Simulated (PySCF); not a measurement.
Be(iPr)(SeH) (C3H8BeSe), SMILES C[CH](C)[Be][SeH]. Atoms are numbered in the order given.

```xyz
13

Be    -0.2777    -0.1345     0.0365
C     -1.5500    -1.0435    -0.6077
C     -1.1236    -2.4692    -1.0077
C     -2.2605    -0.3332    -1.7761
H     -2.2886    -1.1400     0.2166
H     -1.9846    -3.0622    -1.3669
H     -0.3821    -2.4556    -1.8256
H     -0.6718    -3.0225    -0.1673
H     -2.6340     0.6655    -1.4941
H     -3.1260    -0.9182    -2.1375
H     -1.5846    -0.1974    -2.6385
Se     1.2592     0.9618     0.8091
H      0.5740     1.0420     2.1063
```

The structure is a stationary point at ωB97X-D3(BJ)/def2-SVP. One conformer was computed; it need not be the lowest.

Level of theory: PBE/def2-TZVP run with PySCF.

ESP charges are fitted to the potential on shells at 1.4 to 2.0 van der Waals radii. The two methyl groups are near mirror images; the fit does not constrain them to be equal and determines buried atoms poorly, so differences between their ESP charges are an artefact of the fit. Atomic charges (e):

```tsv
atom	Mulliken	Löwdin	IAO	ESP fit	meta-Löwdin
Be1	0.10	-0.13	1.34	0.13	1.15
C2	0.07	-0.40	-0.74	0.53	-0.63
C3	-0.40	-0.31	-0.43	-0.52	-0.34
C4	-0.40	-0.31	-0.43	-0.37	-0.34
H5	0.05	0.17	0.13	-0.11	0.10
H6	0.11	0.12	0.13	0.10	0.10
H7	0.11	0.12	0.13	0.12	0.11
H8	0.12	0.13	0.14	0.08	0.11
H9	0.12	0.13	0.14	0.04	0.11
H10	0.11	0.12	0.13	0.06	0.10
H11	0.11	0.12	0.13	0.09	0.11
Se12	-0.20	0.18	-0.75	-0.26	-0.66
H13	0.11	0.08	0.07	0.11	0.08
```
